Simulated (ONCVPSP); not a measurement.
**Pseudopotential generation for Se (Z = 34): ONCV, LDA (Perdew-Wang 92), scalar-relativistic.**

* Element: Se
* Generator: ONCVPSP 4.0.1
* Type: optimised norm-conserving Vanderbilt (ONCV)
* Functional: LDA (Perdew-Wang 92)
* Relativity: scalar-relativistic
* Frozen core: [Ne] 3s2
* Valence charge: 22
* Reference configuration: 3p6 3d10 4s2 4p2 (charge +2)
* Partial waves: 4s: rc 1.10 bohr, ncon 4, nbas 7, qcut 6.5 1/bohr, 2 projectors, debl 1.3 Ha; 3p+4p: rc 0.80 bohr, ncon 4, nbas 8, qcut 19.6 1/bohr, 2 projectors; 3d: rc 1.15 bohr, ncon 4, nbas 8, qcut 15.1 1/bohr, 2 projectors, debl 0.9 Ha
* Local potential: polynomial inside 0.70 bohr (lpopt 4, dvloc0 0 Ha)
* Core correction: Teter function, fcfact 4.5, rcfact 1.7

Q: Is a potential produced?

A: No. ONCVPSP 4.0.1 stopped with "optimize: ERROR ps0norm > uunorm, code will stop": the continuity conditions at rc already need more norm inside rc than the all-electron wave has, so norm conservation cannot be met. It happened in the s channel.

The ONCVPSP run behind this lasted 0.19 s of wall time on one thread (processor not recorded).
